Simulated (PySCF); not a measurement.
One of the candidates below gave these computed data.

All candidates are C5H7FO2.

| technique | computed result |
| --- | --- |
| Polarisability | 63.1 au [PBE0/def2-SVPD] |
| UV, strongest line | among the 6 lowest singlet transitions: S5 at 8.37 eV (148 nm, f = 0.068) [TDDFT PBE0/def2-SVPD] |
| NMR, other nuclei | isotropic shieldings of nuclei other than C and H, by class: -140 (1 O), 85 (1 O), 293 (1 F) ppm [GIAO PBE0/pcSseg-1] |
| Rotational structure | rotational constants A, B, C: 3.118, 2.043, 1.564 GHz [GFN2-xTB] |
| 13C NMR | chemical shifts (computed TMS as zero) by class: 173.9 (1 C), 110.2 (1 C), 32.7 (1 C), 31.3 (1 C), 20.1 (1 C) ppm [GIAO PBE0/pcSseg-1] |
| UV, first state | lowest singlet excitation: 5.66 eV (219 nm, f = 0.002) [TDDFT PBE0/def2-SVPD] |
| 1H NMR | chemical shifts (computed TMS as zero) by class: 6.30 (1 H), 2.73 (1 H), 2.40 (1 H), 2.16 (1 H), 2.07 (1 H), 2.07 (1 H), 1.75 (1 H) ppm [GIAO PBE0/pcSseg-1] |
| Dipole | 4.55 D [PBE0/def2-SVPD] |
| Triplet | lowest triplet excitation (Tamm–Dancoff): 5.08 eV [TDA PBE0/def2-SVPD] |

Electronic properties: PySCF, gas phase, density fitting. Levels stand in brackets. Isolated species at its GFN2-xTB geometry (one conformer only). NMR classes are plain means over equivalent atoms (diastereotopic ones count apart unless rotation or inversion swaps them), as if these changed places fast.

Question: Which candidate is it?
A. `CO[C@@H]1C[C@H]1C(=O)F`
B. `C=CO/C(=C/F)OC`
C. `O=C1CCC[C@@H](F)O1`

Answer: C. It is `O=C1CCC[C@@H](F)O1`. Numbering: `[O:1]=[C:2]1[CH2:3][CH2:4][CH2:5][C@@H:6]([F:7])[O:8]1`. Its formula, C5H7FO2, gives 2 degrees of unsaturation: 1 ring and 1 π bond in the structure found. 5 carbons fall into 5 classes; from least to most shielded: ester carbonyl carbon [C2] (173.9 ppm), sp3 C–F carbon [C6] (110.2 ppm), sp3 carbon next to a carbonyl [C3] (32.7 ppm), ring CH2 carbon [C5] (31.3 ppm), ring CH2 carbon [C4] (20.1 ppm). Hydrogen classes from least to most shielded: 1 H on an sp3 C–F carbon, C6 (6.30 ppm), 1 H on an sp3 carbon next to a carbonyl, C3 (2.73 ppm), 1 H on an sp3 carbon next to a carbonyl, C3 (2.40 ppm), 1 H on a ring CH2 carbon, C5 (2.16 ppm), 1 H on a ring CH2 carbon, C4 (2.07 ppm), 1 H on a ring CH2 carbon, C5 (2.07 ppm), 1 H on a ring CH2 carbon, C4 (1.75 ppm). The other shieldings belong to: -140 ppm, ester carbonyl oxygen [O1]; 85 ppm, ester single-bonded oxygen [O8]; 293 ppm, alkyl fluorine [F7]. The optimised geometry has point group C1 and is an asymmetric top.

The others, at the same levels:
- `CO[C@@H]1C[C@H]1C(=O)F` fails: its computed 13C shifts are 173.5 (1 C), 70.9 (1 C), 61.3 (1 C), 20.4 (1 C), 20.4 (1 C) ppm, 1H shifts are 3.61 (3 H), 3.45 (1 H), 1.76 (1 H), 1.58 (1 H), 1.44 (1 H) ppm and rotational constant A is 3.655 GHz (against 3.118 GHz).
- `C=CO/C(=C/F)OC` fails: its computed 13C shifts are 158.3 (1 C), 150.0 (1 C), 129.7 (1 C), 97.0 (1 C), 58.9 (1 C) ppm, 1H shifts are 7.19 (1 H), 6.99 (1 H), 4.79 (1 H), 4.47 (1 H), 4.22 (3 H) ppm and rotational constant A is 4.292 GHz (against 3.118 GHz).

Each candidate is one conformer, not necessarily the lowest. Dipoles, sizes and rotational constants follow the conformer. The torsions of the flexible species, by atom-mapped SMILES:
- `[CH3:1][O:2][C@@H:3]1[CH2:4][C@H:5]1[C:6](=[O:7])[F:8]`: C1–O2–C3–C4 160°, C4–C5–C6–O7 28°
- `[CH2:1]=[CH:2][O:3]/[C:4](=[CH:5]/[F:6])[O:7][CH3:8]`: C1–C2–O3–C4 180°, C2–O3–C4–C5 180°, O3–C4–O7–C8 180°

The conformers of `O=C1CCC[C@@H](F)O1` aren't listed.

Run times: 5 timed runs behind this (inputs of 15 atoms) took 11 to 97 s of wall time each (median 39 s), on one thread of various AMD EPYC and Arm Neoverse processors. Among them: PBE0/pcSseg-1 NMR shielding (3 runs), 11 to 39 s each; TDDFT PBE0/def2-SVPD, 70 s. Each time covers all that its run computed. The hosts were shared with other jobs.
